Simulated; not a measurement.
Reactions of FH3Sn, SMILES `[F][SnH3]`.

Gas-phase electronic energies from the program, PBE0-D4/def2-TZVP geometries. CCSD(T)/CBS adds triple-zeta CCSD(T) − MP2 to the extrapolated MP2 energy (def2 sets, frozen cores). This one scheme is used for every species, atoms too. No spin–orbit coupling; open shells (•) take unrestricted orbitals. Spin–orbit coupling would lower the free atoms: a little for F; strongly for Sn. Elements past krypton have def2 core potentials. For Sn outer-core shells are correlated without core-valence functions, so the limit isn't a true one: a few kJ/mol of doubt a bond, and 10 to 20 or more in all where bonds break to atoms. Each species was taken in one conformer, which may not be the lowest.

(1) Order these by ΔE at CCSD(T)/CBS, lowest first. (Estimate.)
A. `[F][SnH3]` + `[CH3]`• → `[F][SnH2]`• + CH₄
B. `[F][SnH3]` + `N=C=O` → `O=C=[N][SnH3]` + H–F
C. `[F][SnH3]` + ethanol → `CC[O][SnH3]` + H–F
D. `[F][SnH3]` → H• + `[F][SnH2]`•
E. `[F][SnH3]` + H₂S → `[SH][SnH3]` + H–F
F. `[F][SnH3]` → F• + 3 H• + Sn•
G. `[F][SnH3]` → F• + `[SnH3]`•
H. `[F][SnH3]` + `CCC[SiH2]O` → `O[SiH2][CH2][SnH3]` + `CCF`

Largest T1 diagnostic: 0.018, for `N=C=O`.

Results:

(1) A (-31.6 kcal/mol), E (-2.2 kcal/mol), B (+0.4 kcal/mol), C (+7.7 kcal/mol), H (+20.2 kcal/mol), D (+81.3 kcal/mol), G (+122.3 kcal/mol), F (+304.6 kcal/mol).

Wall-clock times of runs on species here (2 to 15 atoms): PBE0-D4/def2-TZVP relaxation (15 runs), 0.6 to 73 s each; PBE0-D4/def2-TZVP vibrational analysis (13 runs), 1.2 s to 2.9 min each. They ran on 2 to 4 threads of various AMD EPYC, Arm Neoverse and Intel Xeon processors (where recorded). Some hosts were shared, and the program was a development build.
